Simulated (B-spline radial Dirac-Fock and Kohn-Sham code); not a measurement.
Cf⁸⁰⁺: scattering cross sections and density moments

System: the Cf⁸⁰⁺ ion in the configuration [Ne] 3s2 3p6.

Level of theory: relativistic Hartree-Fock (Dirac-Fock) wave functions, averaged over the configuration; a radial finite-basis atomic code.

| Item | Value |
| --- | --- |
| Sum of ⟨r⟩ | 1.440 bohr |
| Sum of ⟨r²⟩ | 0.1771 bohr² |
| Sum of ⟨1/r⟩ | 613.74 per bohr |
| Langevin diamagnetic susceptibility | -0.140 × 10⁻⁶ cm³/mol |
| Lamb shielding (α²/3)Σ⟨1/r⟩ | 10890 ppm |

Coherent scattering is the Thomson cross section weighted by f₀², without anomalous dispersion; incoherent scattering is Klein-Nishina weighted by S. The Lamb formula is the non-relativistic shielding expression. Electron correlation is left out. A dash stands where the photon energy is too low for the impulse approximation behind that column.

```
hν (keV)  coherent (b)  incoherent (b)  incoherent per electron (b)
       2         215.1               –                            –
  8.0478         209.1               –                            –
      10         205.8               –                            –
 17.4793         188.2               –                            –
      30         150.5               –                            –
      50         99.63               –                            –
     500         3.659           4.609                        0.256
    1000         1.025           3.605                        0.200
```

Values without a named source are computed, but for edge energies of neutral atoms, which are taken from tables.
